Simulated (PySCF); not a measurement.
Structure problem from calculated spectra and properties.

Formula: C7H18Sn.

| Item | Value |
| --- | --- |
| Rotational structure | rotational constants A, B, C: 2.090, 0.576, 0.563 GHz [PBE0-D3(BJ)/def2-SVP] |
| UV, first state | lowest singlet excitation: 6.16 eV (201 nm, f = 0.058) [TDDFT B3LYP/def2-SVPD] |
| Polarisability | 130.7 au [B3LYP/def2-SVPD] |
| Dipole | 0.13 D [B3LYP/def2-SVPD] |
| UV, strongest line | among the 10 lowest singlet transitions: S3 at 6.60 eV (188 nm, f = 0.076) [TDDFT B3LYP/def2-SVPD] |
| 1H NMR | chemical shifts (computed TMS as zero) by class: 1.36 (2 H), 1.31 (2 H), 0.94 (3 H), 0.53 (2 H), -0.01 (9 H) ppm [GIAO PBE0/pcSseg-1 (def2-TZVP on Sn)] |
| 13C NMR | chemical shifts (computed TMS as zero) by class: 29.2 (1 C), 28.6 (1 C), 13.3 (1 C), 12.0 (1 C), -9.1 (3 C) ppm [GIAO PBE0/pcSseg-1 (def2-TZVP on Sn)] |
| Triplet | lowest triplet excitation (Tamm–Dancoff): 5.96 eV [TDA B3LYP/def2-SVPD] |

Gas-phase values; electronic properties from PySCF, density fitting. Levels stand in brackets. Isolated species at its PBE0-D3(BJ)/def2-SVP geometry (one conformer only). Atoms past krypton carry effective core potentials; spin–orbit coupling is left out. NMR classes are plain means over equivalent atoms (diastereotopic ones count apart unless rotation or inversion swaps them), as if these changed places fast.

Task: Give a SMILES that accounts for the data.

Result: 7 carbons fall into 5 classes; from least to most shielded: carbon bonded to 2 C and 2 H (29.2 ppm), carbon bonded to 2 C and 2 H (28.6 ppm), carbon bonded to C and 3 H (13.3 ppm), carbon bonded to C, Sn and 2 H (12.0 ppm), carbon bonded to Sn and 3 H (-9.1 ppm, 3 C). Hydrogen classes from least to most shielded: 2 H on a carbon bonded to 2 C and 2 H (1.36 ppm), 2 H on a carbon bonded to 2 C and 2 H (1.31 ppm, a mean of values up to 0.5 ppm apart in this geometry), 3 H on a carbon bonded to C and 3 H (0.94 ppm, a mean of values up to 0.8 ppm apart in this geometry), 2 H on a carbon bonded to C, Sn and 2 H (0.53 ppm, a mean of values up to 0.8 ppm apart in this geometry), 9 H on 3 like atoms (carbon bonded to Sn and 3 H) (-0.01 ppm). The optimised geometry has point group C1 and is an asymmetric top. Structure: `CCC[CH2][Sn]([CH3])([CH3])[CH3]` (SnMe3(nBu)). Computed isomers that give other values at the same levels: `C[C](C)(C)[Sn]([CH3])([CH3])[CH3]` (13C chemical shifts (computed TMS as zero) by class: 29.8 (3 C), 24.8 (1 C), -11.6 (3 C) ppm); `C[CH2][Sn]([CH3])([CH2]C)[CH2]C` (rotational constant A: 1.176 GHz; this holds for the one conformer computed). The assignments are read from this structure; whether some other isomer fits the data as well wasn't checked. NMR values of atoms bound to Sn lack the spin–orbit term that these neighbours bring.

Wall time of the runs with 26 atoms in the input: PBE0/pcSseg-1 Sn:def2-TZVP NMR shielding (2 runs), 2.5 to 4.2 min each; TDDFT B3LYP/def2-SVPD, 6.3 min; PBE0-D3(BJ)/def2-SVP geometry optimisation (2 runs), 10 to 18 min each. They ran on one thread of AMD EPYC or Intel Xeon at 2.5 GHz. The times give a sense of scale, and aren't a controlled comparison. The hosts were shared, so the times are rough.
